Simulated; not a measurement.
`P[SiH2]CCl` + `CC[SiH2][SiH3]` → `CC[SiH2]P` + `[SiH3][SiH2]CCl`  (redistribution)

Computed with an electronic-structure code on PBE0-D4/def2-TZVP structures; ΔE is electronic, products minus reactants. CCSD(T)/CBS is the MP2 limit (def2-TZVPP, def2-QZVPP) plus CCSD(T) − MP2 in def2-TZVPP, frozen cores. Functionals use def2-TZVPP. One conformer a species, not always the lowest.

`P[SiH2]CCl`:

```xyz
10

P     1.226    1.801   -0.091
Si   -0.620    0.554   -0.384
C    -0.488   -1.207    0.284
Cl    0.812   -2.098   -0.552
H     2.092    0.753   -0.503
H     1.330    1.468    1.287
H    -0.925    0.485   -1.836
H    -1.749    1.222    0.324
H    -0.262   -1.220    1.350
H    -1.416   -1.758    0.122
```

`CC[SiH2][SiH3]`:

```xyz
14

C     1.795   -0.544    0.019
C     0.895    0.155    1.033
Si   -0.566    1.053    0.255
Si   -1.950   -0.410   -0.941
H     2.198    0.162   -0.711
H     1.252   -1.311   -0.539
H     2.643   -1.033    0.506
H     0.505   -0.565    1.760
H     1.468    0.889    1.610
H    -0.073    2.109   -0.677
H    -1.380    1.724    1.309
H    -2.451   -1.495   -0.051
H    -1.213   -1.046   -2.068
H    -3.123    0.313   -1.504
```

`CC[SiH2]P`:

Z-matrix (Å, degrees):
```
C
C 1 1.526
H 1 1.093 2 111.5
H 1 1.093 2 111.5 3 -119.9
H 1 1.093 2 111.5 3 120.1
Si 2 1.877 1 113.8 3 -178.1
H 2 1.095 1 110.5 3 60.2
H 2 1.096 1 110.4 3 -56.9
P 6 2.260 2 109.4 1 -60.3
H 6 1.491 2 109.9 1 63.1
H 6 1.489 2 110.5 1 -177.5
H 9 1.420 6 93.8 2 173.0
H 9 1.421 6 94.3 2 79.3
```

`[SiH3][SiH2]CCl`:

Cartesian coordinates in Å:
```
Si -0.633 1.657 -0.633
Si -0.516 -0.640 -0.181
C 1.070 -1.023 0.771
Cl 1.180 -2.769 1.126
H -1.874 1.974 -1.388
H -0.635 2.434 0.637
H 0.541 2.084 -1.442
H -1.681 -1.061 0.641
H -0.512 -1.413 -1.450
H 1.957 -0.750 0.197
H 1.104 -0.493 1.723
```

```csv
level,ΔE (kJ/mol),difference from CCSD(T)/CBS
PBE-D4,2.5,0.6
r2SCAN-D4,1.8,-0.1
PBE0-D4,2.4,0.5
ωB97M-V,2.7,0.8
B2PLYP,1.0,-0.9
PBE,1.3,-0.6
PBE0,1.3,-0.6
HF/def2-TZVPP,-0.7,-2.6
MP2/def2-TZVPP,2.1,0.2
SCS-MP2/def2-TZVPP,1.5,-0.4
HF/def2-QZVPP,-1.0,-2.9
MP2/def2-QZVPP,2.1,0.2
SCS-MP2/def2-QZVPP,1.3,-0.6
HF/CBS(def2),-1.1,-3.0
MP2/CBS(def2),2.2,0.3
CCSD/CBS(def2),1.5,-0.4
CCSD(T)/CBS,1.9,0
```

Largest T1 diagnostic among the species: 0.012.

CCSD(T)/CBS has its own doubt, a few kJ/mol and more with outer-core shells, so smaller differences from it don't rank the levels.

Wall-clock times of runs on species here (10 to 14 atoms): PBE-D4/def2-TZVPP single point (4 runs), 2.3 to 4.2 s each; r2SCAN-D4/def2-TZVPP single point (4 runs), 4.6 to 8 s each; B97M-V/def2-TZVPP single point (3 runs), 11 to 17 s each; PBE0-D4/def2-TZVP relaxation (4 runs), 21 to 44 s each; MP2/def2-QZVPP single point (4 runs), 18 to 33 s each; PBE0-D4/def2-TZVP vibrational analysis (3 runs), 2.8 to 3.4 min each. They ran on 2 to 4 threads of Arm Neoverse V1 or Arm Neoverse V2 (where recorded). Some hosts were shared, and the program was a development build.
